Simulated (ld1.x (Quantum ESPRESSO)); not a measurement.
Building the RRKJ potential for Pb (PBEsol, fully relativistic).

Pb, norm-conserving RRKJ (Kleinman–Bylander form), made with ld1.x (Quantum ESPRESSO) 7.5 (PBEsol, fully relativistic). Core [Xe] 4f14, reference 5d10 6s2 6p1 (charge +1). Waves: 6s (bound): rc 2.00 bohr; 6p (bound): rc 2.60 bohr; 5d (bound): rc 1.50 bohr. Local part: the d channel. Core correction: a·sin(br)/r model core inside 1.20 bohr.

Open shells are filled in proportion to 2j + 1 (rel_dist='average').

Is a potential produced?

No. ld1.x (Quantum ESPRESSO) 7.5 stopped with "compute_chi: n is too large": the Bessel-function wave could not be built (negative determinant in compute_phi), and the routine for χ then failed on it.

The run behind this lasted 0.16 s of wall time on one thread (processor not recorded).
